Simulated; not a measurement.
Values are calculated unless marked as measured or tabulated.
All-electron atom: Rn+ in [Hg] 6p5.

Level of theory: scalar-relativistic Kohn-Sham, PBEsol, spin-unpolarised, spherical densities, finite nucleus; Fermi nuclear charge, rms radius 5.6915 fm (a radial shooting solver on a logarithmic mesh with Libxc functionals).

Energy parts (hartree):
| part | energy |
|---|---|
| total | -23540.9085 |
| kinetic | 26971.7321 |
| electron-nucleus | -59021.0326 |
| Hartree | 8921.5144 |
| exchange-correlation | -413.1224 |

Orbitals (lengths in bohr, moments of r in powers of bohr; <r^-3> diverges for s and p1/2):
| orbital | occ. | eigenvalue (hartree) | <r^4> | <1/r> | <r^-3> | <r> |
|---|---|---|---|---|---|---|
| 1s | 2 | -3620.858 | 2.787e-07 | 109.2 | - | 0.01505 |
| 2s | 2 | -659.7197 | 0.00003939 | 25.69 | - | 0.06327 |
| 2p | 6 | -559.8010 | 0.00003377 | 22.18 | 35830 | 0.05801 |
| 3s | 2 | -162.0595 | 0.001401 | 9.512 | - | 0.1632 |
| 3p | 6 | -133.7914 | 0.001600 | 8.504 | 8464 | 0.1660 |
| 3d | 10 | -106.6251 | 0.001229 | 7.948 | 994.9 | 0.1506 |
| 4s | 2 | -38.88207 | 0.02961 | 4.122 | - | 0.3568 |
| 4p | 6 | -29.62141 | 0.04017 | 3.679 | 2141 | 0.3818 |
| 4d | 10 | -19.42659 | 0.05232 | 3.317 | 225.5 | 0.3988 |
| 4f | 14 | -8.31228 | 0.07192 | 2.951 | 47.99 | 0.4072 |
| 5s | 2 | -7.74848 | 0.6202 | 1.792 | - | 0.7688 |
| 5p | 6 | -5.04060 | 1.056 | 1.544 | 447.1 | 0.8705 |
| 5d | 10 | -2.04445 | 2.787 | 1.222 | 34.60 | 1.075 |
| 6s | 2 | -1.13278 | 21.11 | 0.7055 | - | 1.836 |
| 6p | 5 | -0.58755 | 59.76 | 0.5429 | 53.43 | 2.343 |
| 7s | 0 | -0.20588 | 1008 | 0.2599 | - | 4.823 |

The highest occupied level is 6p at -15.988 eV. The density falls to 0.001 e/bohr^3 at r = 4.26 bohr. Summed over all electrons, <r^2> = 64.71 bohr^2, which gives a Langevin (diamagnetic) susceptibility term of -51.3 x 10^-6 cm^3/mol. The electron density at the nucleus is 4.088e+06 e/bohr^3 (large components only).

Timing: the calculation behind this needed 0.16 s of wall time on one thread (processor not recorded).
